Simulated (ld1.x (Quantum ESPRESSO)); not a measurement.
**Transferability test, ultrasoft potential for Pb (Z = 82)**

| Property | Result |
| --- | --- |
| Element | lead (Pb) |
| Generator | ld1.x (Quantum ESPRESSO) 7.5 |
| Type | ultrasoft |
| Functional | revPBE |
| Relativity | fully relativistic |
| Frozen core | [Xe] 4f14 |
| Valence charge | 14 |
| Reference configuration | 5d10 6s2 6p2 |
| Partial waves | 6s (bound): rcut 1.70, rcutus 2.25 bohr; 6s channel at -0.3 Ry: rcut 1.70, rcutus 2.25 bohr; 6p (bound): rcut 1.80, rcutus 2.50 bohr; 6p channel at 1.3 Ry: rcut 1.80, rcutus 2.50 bohr; 5d (bound): rcut 1.60, rcutus 1.70 bohr; 5d channel at 0.05 Ry: rcut 1.60, rcutus 1.70 bohr |
| Local potential | all-electron potential smoothed inside 1.50 bohr (lloc = -1) |
| Core correction | a·sin(br)/r model core inside 0.90 bohr |
| Augmentation charge | PSQ, radius 1.70 bohr |

Open shells are filled in proportion to 2j + 1 (rel_dist='average').

Energies are relative to the spin-unpolarised reference configuration 5d10 6s2 6p2; without spin polarisation the order of configurations can differ from experiment. Not all tests gave a result: test run stopped at test 4 of 7 (negative rho). The frozen-core shift is the all-electron ΔE with the core orbitals held at their reference shape minus the fully relaxed ΔE.

```tsv
valence configuration	charge	ΔE all-electron (eV)	error AE − PS (meV)	frozen-core shift (meV)
5d10 6s2 6p1	+1	6.610	-0.8	+0.1
5d10 6s2 6p0	+2	20.097	-8.2	+0.9
5d10 6s1 6p0	+3	52.361	-36	+7.4
```

Levels in the configuration 5d10 6s1 6p0:

```tsv
level	all-electron (eV)	pseudo (eV)
5d j=3/2	-50.950	-51.044
5d j=5/2	-48.286	-48.354
6s j=1/2	-37.304	-37.349
```

Note: ghost states, extra bound levels that the all-electron valence spectrum of the same l lacks: s at -198.9 eV, p3/2 at -30.1 eV, p1/2 at -8.4 eV. A true bound ghost makes a file unfit for plane-wave use.

Timing: the run behind this needed 4.1 s on one thread (processor not recorded).
